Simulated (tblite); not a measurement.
Record of a relaxation.

Compound: C4HF2N2 (doublet state).
Atom-mapped SMILES: `[F:1][c:2]1[c:3][n:4][cH:5][c:6]([F:7])[n:8]1` (hydrogens: H9 on C5)
Bond orders are those of one Lewis drawing.

Computed with GFN2-xTB (tblite), gas phase: L-BFGS steps from a force-field or distance-geometry start until the largest atomic force falls under 0.01 eV/Å. 14 of its 17 geometries are shown.

Step 0: E = -660.1769 eV, largest atomic force 4.575 eV/Å
```
atom  x, y, z in Å  |  force x, y, z in eV/Å
F1      2.664   -0.874    0.125   -1.278   0.195  -0.052
C2      1.413   -0.356    0.041    0.502  -0.886   0.283
C3      1.272    1.005   -0.145   -3.540   1.352  -0.329
N4      0.038    1.597   -0.241    2.070  -4.013   0.733
C5     -1.006    0.729   -0.101    0.773   1.823  -0.404
C6     -0.842   -0.634    0.087    1.559  -0.701   0.200
F7     -1.919   -1.412    0.200    0.531   0.193  -0.023
N8      0.383   -1.211    0.179   -0.480   2.006  -0.417
H9     -1.991    1.162   -0.171   -0.138   0.030   0.009
```

Step 1: E = -660.5162 eV, largest atomic force 1.732 eV/Å
```
atom  x, y, z in Å  |  force x, y, z in eV/Å
F1      2.646   -0.871    0.124   -0.574  -0.058  -0.004
C2      1.420   -0.369    0.045   -0.185   0.692   0.007
C3      1.221    1.024   -0.149    1.152  -1.289   0.107
N4      0.068    1.539   -0.231   -0.877  -0.723   0.183
C5     -0.995    0.755   -0.107   -0.569  -0.727   0.015
C6     -0.820   -0.644    0.090   -0.263   1.365  -0.141
F7     -1.911   -1.409    0.199    0.615   0.145  -0.012
N8      0.376   -1.182    0.173    0.693   0.471  -0.146
H9     -1.993    1.163   -0.171    0.009   0.124  -0.009
```

Step 2: E = -660.5870 eV, largest atomic force 0.688 eV/Å
```
atom  x, y, z in Å  |  force x, y, z in eV/Å
F1      2.637   -0.872    0.124   -0.279  -0.146   0.012
C2      1.419   -0.362    0.046    0.107   0.264   0.033
C3      1.229    1.010   -0.149    0.262  -0.290  -0.012
N4      0.060    1.523   -0.227    0.060  -0.518   0.129
C5     -1.001    0.750   -0.107   -0.608  -0.322  -0.011
C6     -0.820   -0.628    0.089    0.068   0.322  -0.015
F7     -1.903   -1.407    0.199    0.571   0.130  -0.009
N8      0.384   -1.173    0.171   -0.106   0.420  -0.112
H9     -1.993    1.164   -0.171   -0.075   0.140  -0.014
```

Step 4: E = -660.6235 eV, largest atomic force 0.303 eV/Å
```
atom  x, y, z in Å  |  force x, y, z in eV/Å
F1      2.624   -0.879    0.125    0.116  -0.277   0.039
C2      1.423   -0.356    0.048    0.102   0.011   0.006
C3      1.237    1.003   -0.150   -0.035   0.218  -0.034
N4      0.059    1.494   -0.221    0.104   0.035   0.000
C5     -1.018    0.744   -0.109   -0.134   0.089  -0.018
C6     -0.817   -0.616    0.088    0.005  -0.039  -0.006
F7     -1.879   -1.403    0.199    0.110  -0.219   0.040
N8      0.384   -1.152    0.166   -0.071   0.011  -0.004
H9     -1.999    1.172   -0.172   -0.198   0.171  -0.023
```

Step 5: E = -660.6314 eV, largest atomic force 0.297 eV/Å
```
atom  x, y, z in Å  |  force x, y, z in eV/Å
F1      2.626   -0.891    0.126    0.004  -0.172   0.027
C2      1.426   -0.355    0.050    0.099   0.085  -0.026
C3      1.241    1.008   -0.151   -0.078  -0.031   0.018
N4      0.058    1.488   -0.219    0.082   0.164  -0.033
C5     -1.026    0.746   -0.110   -0.078   0.051   0.001
C6     -0.818   -0.614    0.088   -0.011   0.081  -0.031
F7     -1.868   -1.410    0.200   -0.051  -0.289   0.048
N8      0.382   -1.147    0.164    0.088   0.008   0.009
H9     -2.008    1.180   -0.173   -0.054   0.103  -0.014
```

Step 6: E = -660.6360 eV, largest atomic force 0.226 eV/Å
```
atom  x, y, z in Å  |  force x, y, z in eV/Å
F1      2.626   -0.902    0.128   -0.053  -0.074   0.015
C2      1.431   -0.354    0.050    0.057   0.092  -0.037
C3      1.242    1.012   -0.152   -0.087  -0.135   0.040
N4      0.058    1.487   -0.218    0.032   0.170  -0.040
C5     -1.031    0.749   -0.111   -0.015   0.003   0.013
C6     -0.818   -0.612    0.087   -0.019   0.077  -0.028
F7     -1.861   -1.419    0.202   -0.040  -0.220   0.036
N8      0.384   -1.142    0.163    0.068   0.038   0.009
H9     -2.015    1.187   -0.174    0.057   0.050  -0.008
```

Step 7: E = -660.6386 eV, largest atomic force 0.125 eV/Å
```
atom  x, y, z in Å  |  force x, y, z in eV/Å
F1      2.626   -0.910    0.129   -0.064  -0.004   0.005
C2      1.434   -0.353    0.050   -0.011   0.038  -0.027
C3      1.242    1.012   -0.152   -0.068  -0.100   0.033
N4      0.058    1.489   -0.219   -0.019   0.092  -0.027
C5     -1.035    0.752   -0.112    0.031  -0.012   0.012
C6     -0.819   -0.610    0.086   -0.022   0.031  -0.014
F7     -1.857   -1.429    0.204    0.028  -0.105   0.017
N8      0.385   -1.138    0.163    0.009   0.043   0.004
H9     -2.019    1.193   -0.174    0.116   0.017  -0.003
```

Step 9: E = -660.6401 eV, largest atomic force 0.062 eV/Å
```
atom  x, y, z in Å  |  force x, y, z in eV/Å
F1      2.623   -0.915    0.130   -0.030   0.023  -0.002
C2      1.435   -0.352    0.048   -0.052  -0.019  -0.001
C3      1.238    1.010   -0.151    0.000   0.035  -0.001
N4      0.057    1.493   -0.220   -0.018  -0.019   0.002
C5     -1.035    0.753   -0.112    0.021  -0.008   0.000
C6     -0.821   -0.609    0.086   -0.005  -0.018   0.006
F7     -1.853   -1.438    0.205    0.061  -0.005   0.002
N8      0.385   -1.134    0.163   -0.034  -0.013  -0.001
H9     -2.016    1.198   -0.175    0.057   0.024  -0.004
```

Step 10: E = -660.6404 eV, largest atomic force 0.049 eV/Å
```
atom  x, y, z in Å  |  force x, y, z in eV/Å
F1      2.622   -0.915    0.130   -0.017   0.021  -0.003
C2      1.434   -0.352    0.048   -0.036  -0.012   0.004
C3      1.237    1.010   -0.150    0.019   0.045  -0.008
N4      0.056    1.494   -0.220   -0.001  -0.028   0.007
C5     -1.034    0.753   -0.111    0.006  -0.006  -0.003
C6     -0.821   -0.609    0.086    0.002  -0.021   0.009
F7     -1.851   -1.440    0.206    0.032  -0.001   0.001
N8      0.384   -1.134    0.163   -0.019  -0.029  -0.002
H9     -2.014    1.199   -0.175    0.014   0.032  -0.005
```

Step 11: E = -660.6406 eV, largest atomic force 0.033 eV/Å
```
atom  x, y, z in Å  |  force x, y, z in eV/Å
F1      2.620   -0.914    0.130   -0.007   0.016  -0.003
C2      1.433   -0.352    0.048   -0.015   0.001   0.005
C3      1.237    1.011   -0.150    0.021   0.024  -0.007
N4      0.056    1.494   -0.220    0.011  -0.020   0.007
C5     -1.034    0.753   -0.111   -0.005  -0.004  -0.003
C6     -0.821   -0.609    0.086    0.003  -0.017   0.007
F7     -1.849   -1.441    0.206   -0.001  -0.008   0.002
N8      0.384   -1.134    0.162    0.002  -0.025  -0.003
H9     -2.012    1.200   -0.175   -0.008   0.031  -0.005
```

Step 12: E = -660.6407 eV, largest atomic force 0.026 eV/Å
```
atom  x, y, z in Å  |  force x, y, z in eV/Å
F1      2.620   -0.914    0.130    0.000   0.012  -0.002
C2      1.432   -0.352    0.048    0.002   0.008   0.003
C3      1.238    1.011   -0.150    0.012   0.002  -0.003
N4      0.056    1.493   -0.220    0.010  -0.008   0.004
C5     -1.034    0.753   -0.111   -0.006  -0.005  -0.002
C6     -0.821   -0.610    0.086    0.000  -0.009   0.003
F7     -1.848   -1.442    0.206   -0.018  -0.012   0.003
N8      0.383   -1.135    0.162    0.008  -0.011  -0.003
H9     -2.011    1.201   -0.176   -0.009   0.024  -0.004
```

Step 14: E = -660.6408 eV, largest atomic force 0.011 eV/Å
```
atom  x, y, z in Å  |  force x, y, z in eV/Å
F1      2.619   -0.913    0.130    0.010   0.005  -0.001
C2      1.431   -0.352    0.048    0.008   0.001   0.000
C3      1.238    1.012   -0.151   -0.004  -0.010   0.002
N4      0.056    1.493   -0.220   -0.003  -0.002   0.000
C5     -1.034    0.752   -0.112   -0.002  -0.004   0.001
C6     -0.821   -0.610    0.086   -0.005  -0.001  -0.001
F7     -1.848   -1.443    0.206   -0.010  -0.004   0.002
N8      0.383   -1.135    0.162    0.001   0.007  -0.002
H9     -2.011    1.203   -0.176    0.006   0.008  -0.002
```

Step 15: E = -660.6408 eV, largest atomic force 0.010 eV/Å
```
atom  x, y, z in Å  |  force x, y, z in eV/Å
F1      2.619   -0.913    0.130    0.010   0.002   0.000
C2      1.431   -0.351    0.048    0.004  -0.004   0.000
C3      1.238    1.012   -0.151   -0.006  -0.005   0.002
N4      0.056    1.492   -0.220   -0.006  -0.002   0.000
C5     -1.034    0.752   -0.112   -0.001  -0.002   0.001
C6     -0.822   -0.611    0.086   -0.005   0.000  -0.002
F7     -1.848   -1.444    0.207   -0.001   0.001   0.001
N8      0.383   -1.135    0.162   -0.003   0.007  -0.001
H9     -2.011    1.204   -0.176    0.008   0.003  -0.001
```

Step 16: E = -660.6408 eV, largest atomic force 0.007 eV/Å
```
atom  x, y, z in Å  |  force x, y, z in eV/Å
F1      2.620   -0.913    0.130    0.007   0.001   0.000
C2      1.431   -0.351    0.048    0.001  -0.006  -0.001
C3      1.238    1.012   -0.150   -0.005   0.000   0.002
N4      0.056    1.492   -0.220   -0.005  -0.002   0.000
C5     -1.034    0.752   -0.112   -0.001  -0.001   0.001
C6     -0.822   -0.611    0.086   -0.002   0.001  -0.002
F7     -1.849   -1.444    0.207    0.004   0.004   0.000
N8      0.383   -1.135    0.162   -0.004   0.003   0.000
H9     -2.011    1.204   -0.176    0.005   0.001  -0.001
```

**Question.** Summarise the path.

**Answer.** The energy falls by 44.76 kJ/mol from step 0 to step 16; nine tenths of that is first reached at step 3. It falls at every step. The largest force goes from 4.575 to 0.007 eV/Å. Among the bonds C3–N4 changes most, from 1.372 to 1.278 Å; the atoms move by 0.061 Å rms after alignment.

**Question.** Follow the three bonds and two angles with the largest change from start to end.

**Answer.** 
```csv
step,E above end (kJ/mol),largest force (eV/Å),C3–N4 (Å),N4–C5 (Å),C6–N8 (Å),C3–N4–C5 (°),N4–C5–C6 (°)
0,44.76,4.575,1.372,1.364,1.357,114.0,123.3
1,12.02,1.732,1.266,1.326,1.314,118.9,119.7
2,5.19,0.688,1.279,1.318,1.324,119.7,119.0
3,2.33,0.359,1.276,1.322,1.320,121.3,117.2
4,1.67,0.303,1.278,1.317,1.318,122.0,116.8
5,0.90,0.297,1.278,1.318,1.315,123.0,116.1
6,0.46,0.226,1.278,1.319,1.316,123.6,115.6
7,0.22,0.125,1.278,1.322,1.317,123.6,115.4
8,0.12,0.103,1.278,1.323,1.317,123.4,115.4
9,0.06,0.062,1.278,1.323,1.317,123.2,115.6
10,0.03,0.049,1.278,1.322,1.317,123.0,115.7
11,0.02,0.033,1.278,1.322,1.316,123.0,115.7
12,0.01,0.026,1.278,1.322,1.316,123.1,115.7
13,0.00,0.020,1.278,1.322,1.316,123.2,115.7
14,0.00,0.011,1.278,1.322,1.316,123.2,115.7
15,0.00,0.010,1.278,1.322,1.316,123.2,115.7
16,0.00,0.007,1.278,1.322,1.316,123.2,115.7
```

What follows is the cost of the whole relaxation. Time: under 0.1 s of wall time. Hardware: one thread of an Arm Neoverse V2, shared host with 96 logical CPUs at a one-minute load of 84.
